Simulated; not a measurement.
**A barrier at the coupled-cluster level**

Start structure (CH9BO2, singlet), relaxed at PBE0-D4/def2-TZVP:

```csv
atom,x (Å),y (Å),z (Å)
B1,-0.6092,-0.6754,0.3947
C2,-0.1603,0.3430,1.5336
H3,0.2905,-1.3965,-0.0357
H4,-1.6145,-1.3143,0.6087
H5,-0.1772,0.4535,-1.3835
O6,-1.0296,0.2471,-0.9153
H7,1.5061,-0.4154,-1.0610
O8,1.4481,0.2901,-1.7257
H9,-0.9700,1.0113,1.8429
H10,0.6936,0.9744,1.2560
H11,0.1485,-0.2159,2.4234
H12,-1.5709,-0.2847,-1.5071
H13,2.0450,0.9829,-1.4310
```

The step: CH₅B ([BH2][CH3]) + H₂O + H₂O → BH₃O ([BH2][OH]) + CH₄ + H₂O; bonds formed: C2–H7, H5–O8; dative contacts that become bonds: B1–O6; bonds broken: B1–C2, H5–O6, H7–O8. Basis: def2-TZVPP and def2-QZVPP; cores frozen in the correlated methods. Extrapolation: Hartree–Fock as exp(−7.88 √X), correlation as X^−2.97. Energies below are by CCSD(T) at an estimated basis limit (MP2 extrapolated from triple and quadruple zeta, plus CCSD(T) − MP2 in triple zeta).

(1) What are the electronic barrier and the energy of the step, from the start structure to the end structure? (Judge from chemistry; the value comes from the calculation.)

T1 diagnostic: at most 0.011.

## Answers

(1) The calculation gives: Barrier 141.0 kJ/mol; step energy -71.9 kJ/mol (downhill); reverse barrier, their difference, 212.9 kJ/mol. Barrier and step energy count from the start structure, the reverse barrier from the end structure.

The saddle point: One imaginary mode of 1176i cm⁻¹.
```csv
pair,start (Å),saddle (Å),end (Å)
B1–O6,1.66,1.51,1.35
C2–H7,3.18,1.37,1.09
H5–O8,1.67,1.05,0.96
B1–C2,1.59,1.78,4.10
H5–O6,0.99,1.42,2.00
H7–O8,0.97,1.28,3.15
```

Zero-point energy (harmonic, PBE0-D4): ZPE is 288.7 kJ/mol at the start and 275.3 kJ/mol at the saddle, so the barrier goes from 141.0 to 127.6 kJ/mol.

The step is the kind of ligand exchange by which a precursor binds to a hydroxyl group, or is hydrolysed, in atomic layer deposition of oxides.

Labels in which every atom is bracketed show which atoms are joined, not bond orders.

For scale, one of the runs: CCSD(T)/def2-TZVPP, 250 basis functions (an equivalent command: `dft run in.yaml --threads 4`). Hardware: 4 CPU threads, shared host. Wall time 35 s; peak host memory 6.1 GiB.
